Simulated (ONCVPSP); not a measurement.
# Cutoff test, protactinium, ONCV

- Element: Pa
- Generator: ONCVPSP 4.0.1
- Type: optimised norm-conserving Vanderbilt (ONCV)
- Functional: PBEsol
- Relativity: fully relativistic
- Frozen core: [Xe] 4f14 5d10
- Valence charge: 13
- Reference configuration: 5f2 6s2 6p6 6d1 (charge +2)
- Partial waves: 6s: rc 2.50 bohr, ncon 4, nbas 8, qcut 4.5 1/bohr, 2 projectors, debl 3.3 Ha; 6p: rc 1.75 bohr, ncon 4, nbas 7, qcut 4.6 1/bohr, 2 projectors, debl 0.4 Ha; 6d: rc 3.85 bohr, ncon 4, nbas 8, qcut 4.3 1/bohr, 1 projector; 5f: rc 1.95 bohr, ncon 4, nbas 8, qcut 10 1/bohr, 2 projectors, debl 0.4 Ha
- Local potential: polynomial inside 1.60 bohr (lpopt 5, dvloc0 6 Ha)
- Core correction: Teter function, fcfact 2.75, rcfact 1.35

Open shells are filled in proportion to 2j + 1.

In the s channel the program set the typed energies aside and used -2.143, 0.050 Ha. In the p channel the program set the typed energies aside and used -1.216, 0.250 Ha (j = l + 1/2; the other j can differ). In the f channel the program set the typed energies aside and used -0.538, 0.250 Ha (j = l + 1/2; the other j can differ).

**Question.** For each optimised wave give the share of its norm inside rc, the residual kinetic energy above qcut (Ha) and the cutoffs (Ha) for errors of 10, 1, 0.1 and 0.01 mHa per electron.

**Answer.**

```
               wave  norm inside rc  residual KE  10 mHa  1 mHa  0.1 mHa  0.01 mHa
                 6s           0.966      1.9e-05     5.2    7.4      9.0      14.7
      s projector 2           0.110      7.1e-05     5.1    8.0      9.8      27.2
           6p j=3/2           0.423      2.6e-03     8.5   15.2     36.8      44.6
p projector 2 j=3/2           0.057      1.6e-03     6.5   16.3     58.8      69.0
           6p j=1/2           0.585      7.9e-03    10.0   37.0     47.1      61.2
p projector 2 j=1/2           0.053      2.7e-03     6.5   12.7     36.2      62.5
           6d j=5/2           0.847      4.8e-09     3.3    4.7      5.8       6.7
           6d j=3/2           0.871      8.2e-09     3.5    4.9      6.1       7.0
           5f j=7/2           0.759      2.5e-08    28.2   34.0     38.8      42.4
f projector 2 j=7/2           0.119      2.9e-08    26.0   32.7     38.1      42.2
           5f j=5/2           0.778      2.8e-08    28.5   34.2     39.0      42.6
f projector 2 j=5/2           0.114      3.3e-08    26.2   32.9     38.3      42.4
```

The occupied waves need 37 Ha and 47 Ha for 1 and 0.1 mHa. Note: no bound ghost flagged; GHOST(+) flagged for s at 87.8 eV.

Time and hardware: the ONCVPSP run behind this needed 12 s of wall time on one thread (processor not recorded).
